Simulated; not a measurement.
CH₇BOSSi, SMILES `CSB[SiH2]O`. Charge 0, multiplicity 1.

```xyz
12

C    -0.8053   -1.4322   -1.9987
S    -0.9706   -0.4884   -0.4632
B     0.6342    0.0066    0.0204
Si    0.8008    1.1329    1.6744
O    -0.6372    1.4182    2.4449
H    -1.2554   -2.4146   -1.8573
H     0.2469   -1.5368   -2.2544
H    -1.3335   -0.9097   -2.7960
H     1.5765   -0.3140   -0.6440
H     1.6655    0.4699    2.6862
H     1.4643    2.4180    1.2932
H    -1.3861    1.6502    1.8944
```

(1) List the harmonic frequencies (cm⁻¹, unscaled) at PBE0-D4/def2-TZVP. (Best estimate.)

(2) Is this a minimum?

(3) Give the ideal-gas thermochemistry at 298.15 K and 1 bar (rigid rotor, harmonic oscillator; point group C1, symmetry number 1).

Answers

(1) Computed: 56, 76, 84, 131, 183, 225, 331, 485, 601, 719, 723, 764, 817, 852, 894, 909, 943, 967, 980, 1026, 1340, 1459, 1470, 2167, 2218, 2614, 3070, 3160, 3181, 3922.

(2) Yes, all 30 modes are real.

(3) Zero-point energy 217.5 kJ/mol; H(298) − E = 242.3 kJ/mol; entropy 382.0 J/(mol·K), of which translation 167.0, rotation 115.3, vibration 99.7; G(298) − E = 128.4 kJ/mol. Modes under 100 cm⁻¹ are hindered rotations or soft bends, so the harmonic entropy is rough.

Wall-clock times of runs on this molecule (12 atoms): PBE0-D4/def2-TZVP relaxation, 64 s; PBE0-D4/def2-TZVP vibrational analysis, 2.5 min. They ran on 4 threads of Arm Neoverse V2. The hosts were shared, and the program was a development build.
